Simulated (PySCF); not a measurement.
Atomic charges against the basis set

Compound: C4H6FGa.
Cartesian coordinates in Å at the PBE0-D3(BJ)/def2-SVP level; atoms count from 1:
```
atom  x, y, z in Å
F1    -3.096    1.182   -0.669
Ga2   -1.454    0.658   -0.340
C3     0.234    1.601   -0.349
C4     1.136    0.663   -0.001
C5     0.769   -0.777    0.306
C6    -0.723   -1.106    0.136
H7     0.537    2.629   -0.554
H8     2.206    0.903    0.085
H9     1.103   -0.989    1.338
H10    1.398   -1.428   -0.326
H11   -1.171   -1.538    1.042
H12   -0.898   -1.826   -0.679
```

PBE0 throughout (PySCF), one geometry, spherical d and f functions. Geometry: PBE0-D3(BJ)/def2-SVP; no solvent, vibrations or thermal averaging. The calculation is non-relativistic, for gallium too. The first 7 of 10 kinds of atom are listed.

Mulliken charges (e):

| basis | functions | F1 | Ga2 | C3 | C4 | C5 | C6 | H7 |
| --- | --- | --- | --- | --- | --- | --- | --- | --- |
| pcSseg-0 | 82 | -0.491 | +1.387 | -0.757 | -0.167 | -0.519 | -0.989 | +0.240 |
| 6-31G* | 114 | -0.450 | +0.446 | -0.184 | -0.116 | -0.378 | -0.446 | +0.177 |
| cc-pVDZ | 127 | -0.381 | +0.556 | -0.130 | -0.057 | -0.045 | -0.221 | +0.018 |
| def2-SVP | 132 | -0.407 | +0.640 | -0.183 | -0.091 | -0.028 | -0.268 | +0.041 |
| aug-cc-pVDZ | 205 | -0.580 | +0.716 | -0.065 | +0.873 | +0.202 | +0.441 | -0.453 |
| def2-TZVP | 239 | -0.397 | +0.625 | -0.301 | -0.145 | -0.100 | -0.461 | +0.137 |
| cc-pVTZ | 277 | -0.357 | +0.326 | -0.167 | -0.095 | -0.153 | -0.216 | +0.125 |
| pcSseg-2 | 327 | -0.525 | +0.720 | -0.281 | -0.028 | +0.047 | -0.223 | +0.052 |

IAO charges (e):

```json
{"basis": "pcSseg-0", "functions": "82", "F1": "-0.485", "Ga2": "+0.987", "C3": "-0.469", "C4": "-0.100", "C5": "-0.278", "C6": "-0.597", "H7": "+0.159"}
{"basis": "6-31G*", "functions": "114", "F1": "-0.512", "Ga2": "+0.984", "C3": "-0.462", "C4": "-0.088", "C5": "-0.255", "C6": "-0.570", "H7": "+0.157"}
{"basis": "cc-pVDZ", "functions": "127", "F1": "-0.514", "Ga2": "+0.992", "C3": "-0.467", "C4": "-0.091", "C5": "-0.256", "C6": "-0.573", "H7": "+0.159"}
{"basis": "def2-SVP", "functions": "132", "F1": "-0.512", "Ga2": "+0.993", "C3": "-0.464", "C4": "-0.087", "C5": "-0.252", "C6": "-0.568", "H7": "+0.154"}
{"basis": "aug-cc-pVDZ", "functions": "205", "F1": "-0.533", "Ga2": "+1.013", "C3": "-0.475", "C4": "-0.095", "C5": "-0.262", "C6": "-0.583", "H7": "+0.163"}
{"basis": "def2-TZVP", "functions": "239", "F1": "-0.532", "Ga2": "+1.025", "C3": "-0.479", "C4": "-0.095", "C5": "-0.263", "C6": "-0.588", "H7": "+0.162"}
{"basis": "cc-pVTZ", "functions": "277", "F1": "-0.530", "Ga2": "+1.023", "C3": "-0.479", "C4": "-0.095", "C5": "-0.264", "C6": "-0.588", "H7": "+0.162"}
{"basis": "pcSseg-2", "functions": "327", "F1": "-0.534", "Ga2": "+1.026", "C3": "-0.479", "C4": "-0.095", "C5": "-0.264", "C6": "-0.589", "H7": "+0.163"}
```

Hirshfeld charges (e):

```
      basis  functions      F1     Ga2      C3      C4      C5      C6      H7
   pcSseg-0         82  -0.316  +0.570  -0.204  -0.025  -0.056  -0.186  +0.036
     6-31G*        114  -0.304  +0.480  -0.187  -0.021  -0.054  -0.173  +0.049
    cc-pVDZ        127  -0.303  +0.514  -0.192  -0.025  -0.064  -0.182  +0.043
   def2-SVP        132  -0.305  +0.518  -0.192  -0.024  -0.066  -0.184  +0.043
aug-cc-pVDZ        205  -0.329  +0.562  -0.199  -0.036  -0.082  -0.195  +0.046
  def2-TZVP        239  -0.320  +0.547  -0.196  -0.033  -0.077  -0.190  +0.044
    cc-pVTZ        277  -0.315  +0.540  -0.196  -0.031  -0.075  -0.190  +0.044
   pcSseg-2        327  -0.325  +0.560  -0.200  -0.033  -0.081  -0.196  +0.044
```

ESP-fitted charges (e):

```json
{"basis": "pcSseg-0", "functions": "82", "F1": "-0.480", "Ga2": "+1.071", "C3": "-0.716", "C4": "+0.006", "C5": "+0.093", "C6": "-0.703", "H7": "+0.232"}
{"basis": "6-31G*", "functions": "114", "F1": "-0.415", "Ga2": "+0.813", "C3": "-0.554", "C4": "-0.027", "C5": "+0.147", "C6": "-0.568", "H7": "+0.199"}
{"basis": "cc-pVDZ", "functions": "127", "F1": "-0.434", "Ga2": "+0.857", "C3": "-0.555", "C4": "-0.044", "C5": "+0.163", "C6": "-0.551", "H7": "+0.193"}
{"basis": "def2-SVP", "functions": "132", "F1": "-0.441", "Ga2": "+0.880", "C3": "-0.567", "C4": "-0.041", "C5": "+0.177", "C6": "-0.564", "H7": "+0.192"}
{"basis": "aug-cc-pVDZ", "functions": "205", "F1": "-0.465", "Ga2": "+0.915", "C3": "-0.587", "C4": "-0.047", "C5": "+0.165", "C6": "-0.581", "H7": "+0.205"}
{"basis": "def2-TZVP", "functions": "239", "F1": "-0.464", "Ga2": "+0.933", "C3": "-0.599", "C4": "-0.045", "C5": "+0.186", "C6": "-0.603", "H7": "+0.206"}
{"basis": "cc-pVTZ", "functions": "277", "F1": "-0.449", "Ga2": "+0.895", "C3": "-0.573", "C4": "-0.051", "C5": "+0.183", "C6": "-0.577", "H7": "+0.198"}
{"basis": "pcSseg-2", "functions": "327", "F1": "-0.477", "Ga2": "+0.950", "C3": "-0.603", "C4": "-0.046", "C5": "+0.165", "C6": "-0.595", "H7": "+0.208"}
```

Which scheme is steadiest as the basis changes?

Largest range over the bases for any column: IAO 0.05 e, Hirshfeld 0.09 e, ESP-fitted 0.26 e, Mulliken 1.43 e. IAO charges move least and Mulliken charges most, counted in e.

How much do the charges still move between the two largest bases, cc-pVTZ and pcSseg-2?

At most, over all atoms: Mulliken 0.394 e, IAO 0.004 e, Hirshfeld 0.021 e, ESP-fitted 0.054 e.

What do the same runs give for the total energy, the frontier levels and the dipole moment?

| basis | energy (Eh) | HOMO (eV) | LUMO (eV) | μ (D) |
| --- | --- | --- | --- | --- |
| pcSseg-0 | -2177.4433 | -7.66 | -0.86 | 2.55 |
| 6-31G* | -2179.9287 | -7.35 | -0.79 | 2.91 |
| cc-pVDZ | -2180.1933 | -7.44 | -0.87 | 2.84 |
| def2-SVP | -2179.7788 | -7.50 | -0.91 | 2.79 |
| aug-cc-pVDZ | -2180.2147 | -7.56 | -1.05 | 2.99 |
| def2-TZVP | -2180.3156 | -7.52 | -0.98 | 2.88 |
| cc-pVTZ | -2180.3420 | -7.50 | -0.96 | 2.83 |
| pcSseg-2 | -2180.3552 | -7.55 | -1.03 | 2.96 |

The dipole is fixed by the density alone, so its range of 0.44 D shows that the density itself changes with the basis, not only its division among atoms.

Time and hardware: 8 timed runs behind this (inputs of 12 atoms) needed 8.1 to 67 s of wall time each (median 23 s), on one thread of Arm Neoverse V1. For example: PBE0/pcSseg-0 NMR shielding, 8.1 s; PBE0/6-31G* NMR shielding, 13 s; PBE0/cc-pVDZ NMR shielding, 16 s; PBE0/aug-cc-pVDZ NMR shielding, 31 s; PBE0/cc-pVTZ NMR shielding, 49 s; PBE0/pcSseg-2 NMR shielding, 67 s. This isn't a like-for-like benchmark. The hosts were shared with other jobs, which can slow a run.
